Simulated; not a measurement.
Results of a calculation; reference values are marked as such.
Br V, configuration [Ar] 3d10 4s2 4p1. Code: a radial shooting solver on a logarithmic mesh with Libxc functionals. Model: scalar-relativistic Kohn-Sham, PBEsol, spin-unpolarised, spherical densities, point nucleus.

Local quantities along the radius. ELF = 1/(1 + alpha^2) is the electron localisation function; alpha = (tau - tau_W)/tau_unif compares the Pauli kinetic energy density with that of the uniform gas. tau is taken from the large components.

```
   r/bohr * ELF (the largest magnitude, 1, reaches the edge; | marks zero)
 0.002775 |                                                      *
 0.003585 |                                                      *
 0.004668 |                                                      *
 0.006078 |                                                      *
 0.007914 |                                                      *
  0.01022 |                                                      *
  0.01331 |                                                      *
  0.01733 |                                                      *
  0.02239 |                                                     *
  0.02916 |                                                   *
  0.03796 |                                           *
  0.04904 |                          *
  0.06386 |               *
  0.08315 |                     *
   0.1083 |                                    *
   0.1399 |                                          *
   0.1821 |                                     *
   0.2371 |                 *
   0.3063 |               *
   0.3989 |                                  *
   0.5194 |                                          *
   0.6709 |                                      *
   0.8736 |                    *
    1.138 |          *
    1.481 |                       *
    1.913 |                                     *
    2.491 |                         *
    3.244 |  *
    4.191 *
```

On this mesh the ELF has minima near r = 0.064, 0.27, 1.1 bohr, which separate the shells, and maxima near 0.14 (0.79), 0.52 (0.78), 1.9 (0.69).

Time and hardware: the calculation behind this took 0.09 s of wall time on one thread (processor not recorded).
